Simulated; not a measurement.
Computed with an electronic-structure code on PBE0-D4/def2-TZVP structures; ΔE is electronic, products minus reactants. CCSD(T)/CBS adds triple-zeta CCSD(T) − MP2 to the extrapolated MP2 energy (def2 sets, frozen cores). This one scheme is used for every species. Functionals use def2-TZVPP. B3LYP here is the variant with VWN-RPA as its local correlation; programs differ in this. One conformer a species, not always the lowest.

Consider the substitution at a C–C bond: `CCO[Si](O)(O)O` + `N#CO` → `COC#N` + `CO[Si](O)(O)O`.

| level | ΔE (kJ/mol) | difference from CCSD(T)/CBS |
| --- | --- | --- |
| PBE-D4 | 59.2 | -2.0 |
| r2SCAN-D4 | 58.8 | -2.4 |
| PBE0-D4 | 61.9 | 0.7 |
| B3LYP-D4 | 55.1 | -6.1 |
| ωB97X-V | 57.4 | -3.8 |
| ωB97M-V | 60.8 | -0.4 |
| B2PLYP | 54.7 | -6.5 |
| PBE | 56.4 | -4.8 |
| r2SCAN | 57.8 | -3.4 |
| PBE0 | 59.3 | -1.9 |
| B3LYP | 50.8 | -10.4 |
| HF/def2-TZVPP | 48.2 | -13.0 |
| MP2/def2-TZVPP | 62.9 | 1.7 |
| SCS-MP2/def2-TZVPP | 57.2 | -4.0 |
| CCSD/def2-TZVPP | 60.1 | -1.1 |
| CCSD(T)/def2-TZVPP | 60.4 | -0.8 |
| HF/def2-QZVPP | 47.4 | -13.8 |
| MP2/def2-QZVPP | 63.1 | 1.9 |
| SCS-MP2/def2-QZVPP | 57.6 | -3.6 |
| HF/CBS(def2) | 47.3 | -13.9 |
| MP2/CBS(def2) | 63.7 | 2.5 |
| CCSD/CBS(def2) | 60.9 | -0.3 |
| CCSD(T)/CBS | 61.2 | 0 |

Largest T1 diagnostic among the species: 0.014.

The D4 term adds +4.3 kJ/mol with B3LYP and +2.6 kJ/mol with PBE0; it sums over pairs of atoms, weighted by their polarisabilities, and B3LYP, whose exchange is more repulsive, gets the larger term. In def2-TZVPP, CCSD(T) changes the Hartree–Fock value by +12.2 kJ/mol (the triples alone add +0.3 kJ/mol) and MP2 changes it by +14.7 kJ/mol.

CCSD(T)/CBS has its own doubt, a few kJ/mol and more with outer-core shells, so smaller differences from it don't rank the levels.

Wall times of runs on species here (4 to 15 atoms): PBE-D4/def2-TZVPP single point (4 runs), 0.85 to 3.1 s each on 2 to 4 threads, plus one NVIDIA H100 GPU for one of the runs; PBE0-D4/def2-TZVP vibrational analysis (3 runs), 22 s to 3.2 min each on 2 to 4 threads. They ran on various AMD EPYC, Arm Neoverse and Intel Xeon processors. The hosts and some GPUs were shared with other jobs. The program was a development build.
